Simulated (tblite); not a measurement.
C5H9O2S (doublet state).
Atom-mapped SMILES: `[O:1]=[S:2]1(=[O:3])[CH2:4][CH2:5][CH:6][CH2:7][CH2:8]1` (hydrogens: H9, H10 on C4; H11, H12 on C5; H13 on C6; H14, H15 on C7; H16, H17 on C8)

Cartesian coordinates in Å at the GFN2-xTB level; atoms count from 1:
```
atom  x, y, z in Å
O1     0.0811   -0.9536    2.0426
S2    -0.2419   -1.3387    0.6959
O3    -0.6415   -2.7018    0.4705
C4    -1.5345   -0.2271    0.0613
C5    -0.9891    1.2011    0.1590
C6     0.2576    1.3517   -0.6231
C7     1.4413    0.5545   -0.2333
C8     1.1707   -0.9461   -0.3806
H9    -1.7347   -0.5354   -0.9606
H10   -2.4180   -0.3735    0.6767
H11   -1.7488    1.9117   -0.1720
H12   -0.7841    1.3747    1.2222
H13    0.2623    1.9221   -1.5338
H14    1.6656    0.7174    0.8276
H15    2.3151    0.8340   -0.8246
H16    2.0103   -1.5508   -0.0491
H17    0.8814   -1.2280   -1.3887
```

Computed with GFN2-xTB (tblite): harmonic, unscaled wavenumbers at the GFN2-xTB geometry, gas phase. The method is semi-empirical: single wavenumbers can be off by several per cent or more. One conformer, not necessarily the lowest. Open shells enter through the occupations alone, without spin polarisation, and single modes of such species can be off by tens of per cent.

Harmonic wavenumbers (cm⁻¹): 99.7, 154.5, 180.9, 253.5, 267.7, 346.9, 376.3, 387.6, 402.6, 468.1, 557.7, 638.4, 691.7, 800.4, 861.6, 886.2, 907.0, 975.3, 983.6, 1025.0, 1031.8, 1090.6, 1109.8, 1115.0, 1172.2, 1180.8, 1225.5, 1249.2, 1258.7, 1282.9, 1301.2, 1322.8, 1419.7, 1426.1, 1447.5, 1459.2, 2917.1, 2919.9, 2981.9, 2983.7, 3018.6, 3019.9, 3026.3, 3030.2, 3130.0.

A = 2925, B = 1678, C = 1417 MHz; mass 133.032 u (most abundant isotopes); point group Cs, symmetry number 1; spin multiplicity 2.

Zero-point energy?

Half the sum of the wavenumbers: 29193 cm⁻¹ = 349.22 kJ/mol.

Give the ideal-gas entropy at 400 K and 1 bar in the rigid-rotor, harmonic-oscillator model (classical rotation).

Translation 175.96, rotation 121.77, vibration 118.75, spin (R ln 2) 5.76: S = 422.2 J/(mol K).

And Cp and H(400 K) − H(0)?

Cp = 181.33 J/(mol K), of which vibrations give 148.07 (their classical limit is 45 R = 374.2); H(400 K) − H(0) = 40.90 kJ/mol without the zero-point energy, 27.60 from vibrations.

Blend soft modes into free rotors: weight 1/[1 + (100 cm⁻¹/ν̃)⁴] for the oscillator and the rest for a rotor with moment μB/(μ + B), μ = h/(8π²ν), B = 10⁻⁴⁴ kg m². What vibrational entropy results?

116.52 J/(mol K) in place of 118.75, which changes −T·S at 400 K by +0.89 kJ/mol.

What must be added to the electronic energy to get the Gibbs energy at 400 K and 1 bar?

ZPE + [H(400 K) − H(0)] − T·S = 349.22 + 40.90 − 168.89 = 221.23 kJ/mol.

Hindered rotation and anharmonicity are outside this model. Other conformers, if any are populated, would add a mixing term that is left out.

Cost: the GFN2-xTB harmonic vibrations run behind this (17 atoms in its input) took 0.48 s on one thread of Arm Neoverse V2. The host was shared with other jobs, which can slow a run.
